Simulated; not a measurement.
Consider the hydrogenolysis of a B–O bond: `CB(O)[SiH2]O` + H₂ → `CB[SiH2]O` + H₂O.

Gas-phase electronic energies from the program, PBE0-D4/def2-TZVP geometries. CBS: MP2 limit from def2 TZ/QZ plus the TZ coupled-cluster correction, frozen cores. This one scheme is used for every species. DFT in def2-TZVPP. Each species was taken in one conformer, which may not be the lowest.

`CB(O)[SiH2]O`:

Cartesian coordinates in Å:
```
C -1.606 -1.046 0.621
B -0.272 -0.236 0.573
O 0.393 0.017 1.727
Si 0.638 0.523 -1.082
O 1.976 1.237 -0.381
H -1.524 -1.953 0.012
H -1.891 -1.333 1.636
H -2.425 -0.469 0.178
H 1.203 0.522 1.578
H -0.161 1.540 -1.832
H 1.059 -0.492 -2.094
H 2.611 1.690 -0.936
```

H₂:

Z-matrix (Å, degrees):
```
H
H 1 0.746
```

`CB[SiH2]O`:

Cartesian coordinates in Å:
```
C -0.821 -1.459 -0.207
B -0.886 0.089 -0.299
Si 0.591 1.342 0.252
O 1.879 0.634 1.024
H -0.078 -1.867 0.482
H -0.517 -1.771 -1.222
H -1.788 -1.941 -0.041
H -1.860 0.590 -0.795
H 0.077 2.349 1.220
H 1.052 2.084 -0.965
H 2.353 -0.050 0.550
```

H₂O:

Cartesian coordinates in Å:
```
O 0.180 -0.297 -0.176
H 0.318 0.022 0.719
H -0.498 0.275 -0.543
```

```tsv
level	ΔE (kJ/mol)
revPBE-D4	140.0
BHLYP	128.5
```

**Question.** What does CCSD(T)/CBS give? (Best estimate.)

**Answer.** The calculation gave: +132.0 kJ/mol. The listed levels differ from it by 8.0, -3.5 kJ/mol.

Largest T1 diagnostic among the species: 0.013.

The D4 term adds +5.7 kJ/mol with B3LYP and +3.0 kJ/mol with PBE0; it sums over pairs of atoms, weighted by their polarisabilities, and B3LYP, whose exchange is more repulsive, gets the larger term. In def2-TZVPP, CCSD(T) changes the Hartree–Fock value by +20.1 kJ/mol (the triples alone add +5.5 kJ/mol) and MP2 changes it by +24.7 kJ/mol.

CCSD(T)/CBS has its own doubt, a few kJ/mol and more with outer-core shells, so smaller differences from it don't rank the levels.

B3LYP here is the variant with VWN-RPA as its local correlation; programs differ in this.

Wall times of runs on species here (2 to 12 atoms): revPBE-D4/def2-TZVPP single point (4 runs), 0.1 to 2.2 s each; PBE-D4/def2-TZVPP single point (4 runs), 0.1 to 3 s each; PBE0-D4/def2-TZVPP single point (4 runs), 0.05 to 3.1 s each; PBE0-D4/def2-TZVP relaxation (4 runs), 0.15 to 37 s each; PBE0-D4/def2-TZVP vibrational analysis (4 runs), 0.15 s to 2.8 min each; CCSD(T)/def2-TZVPP single point (4 runs), 0.1 s to 6.2 min each. They ran on 2 to 4 threads of Arm Neoverse V1 or Arm Neoverse V2 (where recorded). Some hosts were shared with other jobs. The program was a development build.
